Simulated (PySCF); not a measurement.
scandium atom (Sc), doublet.

The PySCF input:
```python
from pyscf import gto, scf, solvent

mol = gto.Mole()
mol.atom = '''
    Sc    0.00000000    0.00000000    0.00000000
'''
mol.basis = '6-31g'
mol.spin = 1
mol.verbose = 3
mol.build()

mf = scf.UHF(mol)
mf.kernel()
```

Task: Estimate the <S^2> that HF/6-31G returns for this input.

Result: 0.755

Task: What number of basis functions does HF/6-31G give?

Result: 27

Task: Estimate the HOMO energy that HF/6-31G returns for this input.

Result: -5.54 eV

Task: Estimate the total energy that HF/6-31G returns for this input.

Result: -759.672966 Ha

These values belong to the state on which the SCF converged, which isn't shown to be the lowest.
